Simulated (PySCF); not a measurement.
**Core-level binding energies of Cu(THT)H**

Cu(THT)H, C₄H₉CuS (singlet state).
Geometry (PBE0-D3(BJ)/def2-SVP, Å), atoms numbered from 1 in this order:
```xyz
15
C4H9CuS angstrom
Cu     0.4163    1.4671   -2.2019
S      0.4542    1.5266    0.0578
C      1.4020   -0.0256    0.3827
C      0.3893   -1.0519    0.8800
C     -0.9412   -0.7497    0.2017
C     -1.1740    0.7402    0.3815
H      2.1896    0.1951    1.1161
H      1.8768   -0.3325   -0.5592
H      0.7407   -2.0744    0.6730
H      0.2740   -0.9615    1.9726
H     -0.8808   -0.9818   -0.8751
H     -1.7689   -1.3366    0.6295
H     -1.9061    1.1653   -0.3181
H     -1.4773    0.9899    1.4097
H      0.3724    1.3536   -3.7063
```

Computed, not measured: delta-SCF UKS SCAN, pcX-2 on the ionised atom (unc-x2c-TZVPall on a metal), pcseg-1 elsewhere, spin-free X2C (PySCF). Binding energies are ΔSCF values: E(core-ionised, relaxed orbitals) − E(ground state) at a fixed geometry, referred to the vacuum level.

Q: Give the core binding energies atom by atom.

A: 
```
atom(s)     bonded to     level  binding energy (eV)  2p1/2 (eV)  above the level's lowest (eV)  count
     S2    2 C and Cu      S 1s              2477.80           –                           0.00      1
    Cu1       S and H  Cu 2p3/2               937.29      957.95                           0.00      1
  C3/C6  S, C and 2 H      C 1s               291.57           –                          +0.15      2
  C4/C5   2 C and 2 H      C 1s               291.42           –                           0.00      2
```

The 2 C 1s values lie within 0.15 eV of each other; Gaussian lines of 0.5 eV full width would blend them into one maximum.

Q: Give the binding energy of Cu 2p3/2 of Cu1 in hartree and in kJ/mol.

A: 937.29 eV = 34.4448 Eh = 90435 kJ/mol.

Q: Which photon energy gives electrons from Cu 2p3/2 of Cu1 a kinetic energy of 100 eV, and what is their de Broglie wavelength?

A: hν = 937.29 + 100 = 1037.29 eV, recoil neglected; λ = 12.264 Å/√(E/eV) = 1.23 Å.

One atom of each set of topologically equivalent atoms was ionised and stands for the set; in this conformer not all members are related by symmetry, and their own values weren't computed. Not every level is listed. The 2p values add to the ΔSCF energy of one spin-free hole a correction within the shell (spin–orbit coupling, ligand field). 2p1/2 minus 2p3/2 (ligand field included): Cu 20.66 eV. Satellites of the metal's 2p lines aren't described. Geometry: PBE0-D3(BJ)/def2-SVP; no solvent, vibrations or thermal averaging. Metal 2p energies of this one-determinant scheme are less reliable than its 1s energies.

The PySCF run behind this (15 atoms in its input) took 71 s (wall time) on one thread of Arm Neoverse V1, with a peak memory of 0.74 GiB. The host was shared with other jobs, which can slow a run.
